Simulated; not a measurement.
Results of a calculation; reference values are marked as such.
Np1.375+, configuration [Rn] 5f4 6d(up 0.625, down 0) 7s1 (fractional occupations, a model configuration).

Code: a radial shooting solver on a logarithmic mesh with Libxc functionals. Model: scalar-relativistic Kohn-Sham, r2SCAN, spin-polarised, spherical densities, finite nucleus; open shells are filled with parallel spins first (spin-orbit coupling, left out, can overturn this in heavy ions); meta-GGA in the generalised Kohn-Sham scheme; Fermi nuclear charge, rms radius 5.7436 fm.

Energy parts (hartree):
part                       energy
total                 -28751.4482
kinetic                33922.6630
electron-nucleus      -72843.9028
Hartree                10651.0193
exchange-correlation    -481.2277

Orbitals (lengths in bohr, moments of r in powers of bohr; r(max) is where P^2 peaks):
orbital   occ.  eigenvalue (hartree)    r(max)   <1/r>      <r>       <r^4>
1s up        1             -4379.317  0.007970   125.0  0.01344   1.852e-07
1s down      1             -4379.317  0.007970   125.0  0.01344   1.852e-07
2s up        1             -823.9226   0.04750   29.49  0.05639  0.00002521
2s down      1             -823.9223   0.04750   29.49  0.05639  0.00002521
2p up        3             -682.3192   0.04070   24.49  0.05269  0.00002319
2p down      3             -682.3188   0.04070   24.49  0.05269  0.00002319
3s up        1             -209.6238    0.1345   10.87   0.1454   0.0008867
3s down      1             -209.6036    0.1344   10.87   0.1454   0.0008866
3p up        3             -170.2767    0.1375   9.467   0.1499    0.001067
3p down      3             -170.2557    0.1374   9.467   0.1499    0.001067
3d up        5             -136.5251    0.1126   8.762   0.1365   0.0008268
3d down      5             -136.5090    0.1126   8.763   0.1365   0.0008266
4s up        1             -54.36929    0.2993   4.742   0.3146     0.01780
4s down      1             -54.35879    0.2994   4.741   0.3146     0.01781
4p up        3             -41.47330    0.3202   4.168   0.3390     0.02479
4p down      3             -41.46609    0.3202   4.167   0.3390     0.02480
4d up        5             -28.59443    0.3233   3.763   0.3518     0.03118
4d down      5             -28.58568    0.3233   3.762   0.3518     0.03115
4f up        7             -15.04191    0.2810   3.417   0.3475     0.03553
4f down      7             -15.02427    0.2811   3.417   0.3474     0.03541
5s up        1             -12.49199    0.6224   2.132   0.6557      0.3230
5s down      1             -12.43105    0.6213   2.139   0.6540      0.3195
5p up        3              -8.50752    0.6910   1.841   0.7375      0.5311
5p down      3              -8.42134    0.6893   1.849   0.7350      0.5245
5d up        5              -4.30047    0.7792   1.532   0.8635       1.084
5d down      5              -4.18951    0.7769   1.540   0.8605       1.076
6s up        1              -2.25411     1.321  0.9181    1.438       7.670
6s down      1              -2.15057     1.327  0.9064    1.453       8.024
6p up        3              -1.27829     1.573  0.7317    1.767       18.48
6p down      3              -1.19504     1.582  0.7243    1.777       18.59
5f up        4              -0.52954     1.017  0.9734    1.374       11.85
7s up        1              -0.45712     3.217  0.3530    3.552       281.2
6d up    0.625              -0.40835     2.250  0.4600    2.765       129.2
5f down      0              -0.40676     1.014  0.9687    1.387       12.84
6d down      0              -0.31045     2.192  0.4653    2.775       147.0

The highest occupied level is 6d up at -11.112 eV. Spin moment in Bohr magnetons: 5.625. The density falls to 0.001 e/bohr^3 at r = 4.58 bohr.

Cost: the run behind this needed 0.31 s of wall time on one thread (processor not recorded).
